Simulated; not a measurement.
The curium ion Cm2+, 94 electrons, occupied as [Xe] 4f14 5d10 5f7 6s1 6p6 7s2 (not the ground configuration).

All-electron calculation, Dirac Kohn-Sham, PBE, spin-unpolarised, spherical densities, point nucleus; open shells fill j = l - 1/2 first. Program: a radial shooting solver on a logarithmic mesh with Libxc functionals.

Energy parts (hartree):
part                       energy
total                 -31363.7843
kinetic                39500.4307
electron-nucleus      -81883.9377
Hartree                11537.5352
exchange-correlation    -517.8124

Orbitals (lengths in bohr, moments of r in powers of bohr; r(90%) holds 90 % of the orbital's charge):
| orbital | occ. | eigenvalue (hartree) | <1/r> | <r> | r(90%) | <r^4> | small-component weight |
|---|---|---|---|---|---|---|---|
| 1s1/2 | 2 | -4728.321 | 133.4 | 0.01278 | 0.0238 | 1.549e-07 | 1.41e-01 |
| 2s1/2 | 2 | -898.2679 | 34.02 | 0.05281 | 0.0839 | 0.00002057 | 3.36e-02 |
| 2p1/2 | 2 | -866.9846 | 33.86 | 0.04253 | 0.0724 | 0.00001163 | 3.37e-02 |
| 2p3/2 | 4 | -692.6203 | 23.94 | 0.05333 | 0.0868 | 0.00002369 | 2.79e-02 |
| 3s1/2 | 2 | -230.4805 | 12.30 | 0.1378 | 0.204 | 0.0007309 | 1.16e-02 |
| 3p1/2 | 2 | -216.3324 | 12.17 | 0.1292 | 0.196 | 0.0006159 | 1.15e-02 |
| 3p3/2 | 4 | -175.7008 | 9.546 | 0.1486 | 0.223 | 0.001033 | 9.84e-03 |
| 3d3/2 | 4 | -153.8286 | 9.450 | 0.1278 | 0.199 | 0.0006462 | 9.74e-03 |
| 3d5/2 | 6 | -145.8006 | 8.946 | 0.1334 | 0.206 | 0.0007470 | 9.33e-03 |
| 4s1/2 | 2 | -60.84172 | 5.272 | 0.2984 | 0.427 | 0.01452 | 4.28e-03 |
| 4p1/2 | 2 | -54.40101 | 5.152 | 0.2961 | 0.429 | 0.01464 | 4.17e-03 |
| 4p3/2 | 4 | -43.58035 | 4.251 | 0.3337 | 0.482 | 0.02327 | 3.52e-03 |
| 4d3/2 | 4 | -33.49244 | 4.075 | 0.3287 | 0.486 | 0.02379 | 3.30e-03 |
| 4d5/2 | 6 | -31.53459 | 3.898 | 0.3397 | 0.502 | 0.02696 | 3.15e-03 |
| 4f5/2 | 6 | -18.25235 | 3.647 | 0.3250 | 0.501 | 0.02668 | 2.81e-03 |
| 4f7/2 | 8 | -17.72380 | 3.580 | 0.3303 | 0.509 | 0.02833 | 2.75e-03 |
| 5s1/2 | 2 | -14.44969 | 2.368 | 0.6137 | 0.865 | 0.2480 | 1.43e-03 |
| 5p1/2 | 2 | -11.87358 | 2.253 | 0.6353 | 0.903 | 0.2924 | 1.33e-03 |
| 5p3/2 | 4 | -9.18187 | 1.914 | 0.7149 | 1.02 | 0.4688 | 1.10e-03 |
| 5d3/2 | 4 | -5.43421 | 1.695 | 0.7894 | 1.15 | 0.7507 | 8.93e-04 |
| 5d5/2 | 6 | -5.03243 | 1.626 | 0.8168 | 1.19 | 0.8620 | 8.42e-04 |
| 6s1/2 | 1 | -2.79458 | 1.008 | 1.333 | 1.89 | 5.591 | 3.61e-04 |
| 6p1/2 | 2 | -2.01832 | 0.9009 | 1.473 | 2.11 | 8.644 | 2.94e-04 |
| 6p3/2 | 4 | -1.55425 | 0.7616 | 1.697 | 2.44 | 15.33 | 2.22e-04 |
| 5f5/2 | 6 | -1.02279 | 1.133 | 1.165 | 1.84 | 5.227 | 4.38e-04 |
| 5f7/2 | 1 | -0.96893 | 1.105 | 1.195 | 1.89 | 5.852 | 4.19e-04 |
| 7s1/2 | 2 | -0.67247 | 0.4038 | 3.144 | 4.46 | 171.2 | 6.83e-05 |

The highest occupied level is 7s1/2 at -18.299 eV. Summed over all electrons, <r^2> = 69.03 bohr^2, which gives a Langevin (diamagnetic) susceptibility term of -54.7 x 10^-6 cm^3/mol. The density falls to 0.001 e/bohr^3 at r = 4.54 bohr.

The run behind this took 0.24 s on one thread (processor not recorded).
